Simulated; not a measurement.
`FC[SiH2][ZnH]` + `OC[SiH2]O` → `O[SiH2][SiH2]CF` + `O[CH2][ZnH]`  (redistribution)

Isolated molecules relaxed with PBE0-D4/def2-TZVP; ΔE leaves out vibrations. CCSD(T)/CBS adds triple-zeta CCSD(T) − MP2 to the extrapolated MP2 energy (def2 sets, frozen cores). DFT in def2-TZVPP. B3LYP here is the variant with VWN-RPA as its local correlation; programs differ in this. Scalar relativity is left out up to krypton. Each species was taken in one conformer, which may not be the lowest.

`FC[SiH2][ZnH]`:

Cartesian coordinates in Å:
```
F 0.127 -1.963 -0.303
C -0.686 -1.090 0.422
Si -0.410 0.704 -0.167
Zn 1.918 1.105 -0.479
H -0.433 -1.198 1.482
H -1.723 -1.414 0.289
H -1.043 1.579 0.865
H -1.188 0.908 -1.425
H 3.437 1.369 -0.684
```

`OC[SiH2]O`:

```xyz
10

O    -1.210   -0.229   -1.398
C    -0.925    0.568   -0.255
Si    0.364   -0.276    0.824
O     1.594   -0.769   -0.172
H    -0.375   -0.541   -1.759
H    -1.864    0.692    0.292
H    -0.598    1.579   -0.544
H     0.872    0.652    1.876
H    -0.187   -1.507    1.437
H     2.330   -0.169   -0.301
```

`O[SiH2][SiH2]CF`:

Z-matrix (Å, degrees):
```
Si
Si 1 2.351
O 1 1.655 2 112.0
H 1 1.490 2 109.3 3 123.8
H 1 1.485 2 109.8 3 -116.9
C 2 1.903 1 110.7 3 176.8
H 2 1.491 1 110.7 3 -62.0
H 2 1.491 1 111.0 3 58.0
H 3 0.958 1 117.5 2 65.4
F 6 1.392 2 110.2 1 53.8
H 6 1.095 2 111.5 1 173.8
H 6 1.095 2 111.0 1 -66.0
```

`O[CH2][ZnH]`:

```xyz
7

O    -0.685    0.500   -1.246
C    -0.591   -0.193    0.005
Zn    1.104    0.164    0.954
H    -0.059    0.106   -1.857
H    -0.800   -1.263   -0.123
H    -1.413    0.194    0.614
H     2.444    0.492    1.653
```

(1) Is it downhill or uphill in electronic energy at CCSD(T)/CBS, and by how much? (Estimate.)

(2) What do these levels give: r2SCAN-D4, PBE0-D4, B3LYP-D4, ωB97M-V, PBE, r2SCAN, PBE0, MP2/def2-TZVPP, SCS-MP2/def2-TZVPP, CCSD(T)/def2-TZVPP, HF/def2-QZVPP, SCS-MP2/def2-QZVPP? (Best estimate.)

Largest T1 diagnostic among the species: 0.014.

Answers

(1) The program gave: Uphill: ΔE = +60.3 kJ/mol.

(2) The program gave: r2SCAN-D4 57.9, PBE0-D4 59.5, B3LYP-D4 59.0, ωB97M-V 66.8, PBE 53.2, r2SCAN 58.1, PBE0 59.6, MP2/def2-TZVPP 59.2, SCS-MP2/def2-TZVPP 59.5, CCSD(T)/def2-TZVPP 59.6, HF/def2-QZVPP 71.5, SCS-MP2/def2-QZVPP 59.7 kJ/mol.

From PBE to PBE0 (25 % exact exchange), in def2-TZVPP and without D4, ΔE moves by +6.4 kJ/mol. In def2-TZVPP, CCSD(T) changes the Hartree–Fock value by −12.6 kJ/mol (the triples alone add −1.7 kJ/mol) and MP2 changes it by −13.0 kJ/mol.

Wall times of runs on species here (7 to 12 atoms): PBE0-D4/def2-TZVPP single point (4 runs), 2.5 to 3.9 s each; r2SCAN-D4/def2-TZVPP single point (4 runs), 4.1 to 7.5 s each; B97M-V/def2-TZVPP single point (3 runs), 7 to 12 s each; MP2/def2-QZVPP single point (2 runs), 26 to 30 s each; PBE0-D4/def2-TZVP relaxation (4 runs), 22 to 54 s each; CCSD(T)/def2-TZVPP single point (2 runs), 2.2 to 4.4 min each. They ran on 2 to 4 threads of Arm Neoverse V1 or Arm Neoverse V2. The hosts were shared with other jobs. The program was a development build.
